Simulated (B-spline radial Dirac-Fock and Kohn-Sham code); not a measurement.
# Dipole and non-dipole photoemission parameters of Fm²⁺ 4f5/2

System: fermium as Fm²⁺ in the configuration [Rn] 5f12; threshold 615.3 eV (orbital energy of the model). Calculated with a radial finite-basis atomic code, using Dirac-Hartree-Slater photoionisation with a Latter tail; cross sections with all multipoles, angular parameters from the dipole term and its interference with E2.

Input file task.json (cfg lists n, l and occupation; rrms is the nuclear radius in fm):

```json
{"items": [{
  "Z": 100,
  "q": 2,
  "cfg": [[1, 0, 2], [2, 0, 2], [2, 1, 6], [3, 0, 2], [3, 1, 6], [3, 2, 10], [4, 0, 2], [4, 1, 6], [4, 2, 10], [4, 3, 14], [5, 0, 2], [5, 1, 6], [5, 2, 10], [5, 3, 12], [6, 0, 2], [6, 1, 6]],
  "A": 257,
  "rrms": 5.8852,
  "do": "xps",
  "hv": [51.6, 51.7, 59.1, 60, 61.8, 80.6, 150, 230.0, 246.0, 300, 376.0, 541.0, 600, 770.0, 1000, 2130.0, 2440.0, 3170.0, 3900.0, 4000, 4570.0, 4770.0, 5130.0, 5390.0, 5414.7, 5850.0, 5950.0, 8790.0, 9060.0, 12000]
}]}
```

Launch: `python xray2_run.py task.json out`

For linearly polarised light dσ/dΩ = σ/(4π) [1 + β P₂(cos θ) + (δ + γ cos²θ) sin θ cos φ], with θ from the polarisation vector and φ the angle between the beam and the projection of the electron momentum on the plane normal to the polarisation.

```tsv
hν (eV)	σ (kb)	β	γ	δ
770	1530	0.521	-0.016	0.000
1000	1110	0.425	-0.055	-0.001
2130	176	0.974	0.063	0.066
2440	118	1.021	0.138	0.081
3170	52.4	1.074	0.325	0.111
3900	26.6	1.084	0.509	0.139
4000	24.5	1.083	0.533	0.142
4570	15.6	1.075	0.665	0.163
4770	13.4	1.071	0.709	0.170
5130	10.4	1.062	0.785	0.182
5390	?	?	?	?
5414.7	8.60	1.054	0.843	0.192
5850	6.53	1.042	0.928	0.206
5950	6.14	1.038	0.947	0.210
8790	1.44	0.947	1.393	0.301
9060	1.28	0.938	1.428	0.309
12000	0.426	0.854	1.750	0.398
```

**Question.** Give the values at 5390 eV.

**Answer.** σ = 8.74 kb, β = 1.055, γ = 0.838, δ = 0.191.
